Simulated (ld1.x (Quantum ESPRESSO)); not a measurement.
## Np, TM: configuration errors across variants

neptunium (Np), norm-conserving Troullier–Martins (Kleinman–Bylander form), made with ld1.x (Quantum ESPRESSO) 7.5 (revPBE, fully relativistic). Core [Xe] 4f14 5d10, reference 5f4 6s2 6p6 6d1 7s1.5 7p0.5. Waves: 6p (bound): rc 3.00 bohr; 6d (bound): rc 3.40 bohr; 5f (bound): rc 1.35 bohr; 6s (bound): rc 1.70 bohr. Local part: the s channel. Core correction: none.

Open shells are filled in proportion to 2j + 1 (rel_dist='average').

Occupied shells without a wave of their own: 7p, 7s. They enter only through the test configuration that unscreens the potential.

All-electron excitation energies from the reference (eV): (1) 5f4 6s2 6p6 6d1 7s2 7p0 -1.567; (2) 5f4 6s2 6p6 6d1 7s1 7p0 5.181; (3) 5f4 6s2 6p6 6d1 7s0 7p0 17.300; (4) 5f5 6s2 6p6 6d0 7s1 7p0 3.795; (5) 5f4 6s2 6p6 6d2 7s1 7p0 0.520; (6) 5f4 6s2 6p6 6d0 7s2 7p1 -0.101; (7) 5f4 6s1 6p6 6d1 7s2 7p0 53.151.

For the base: The 7p, 7s levels have no wave, so the channel is fitted at the deeper level alone: the likely source of the large errors.

7 further variants failed, have other tests or another functional or relativity, and are left out.

Errors AE − PS in meV (a dash: test not solved or not reliable):

| change | (1) | (2) | (3) | (4) | (5) | (6) | (7) | bound ghosts |
| --- | --- | --- | --- | --- | --- | --- | --- | --- |
| base | +48 | -138 | -426 | -107 | -89 | +113 | +109 | not determined |
| all radii scaled by about 0.89 (s 1.52, p 2.68, d 3.02, f 1.20 bohr) | +16 | -78 | -220 | -77 | -49 | +60 | +43 | not determined |
| wave 5f (bound): rc 1.35 bohr becomes 5f (bound): rc 1.08 bohr | +48 | -138 | -426 | -112 | -89 | +113 | +109 | not determined |
| wave 6p (bound): rc 3.00 bohr becomes 6p (bound): rc 3.86 bohr | +49 | -139 | -428 | -101 | -88 | +113 | +113 | not determined |

(1) Give the same row for: wave 6d (bound): rc 3.40 bohr becomes 6d (bound): rc 3.12 bohr.

Answers

(1) +48, -138, -426, -108, -89, +113, +109; bound ghosts: not determined.

Run times: 5 timed runs behind this took 4.2 to 4.5 s of wall time each (median 4.3 s), on one thread (processor not recorded).
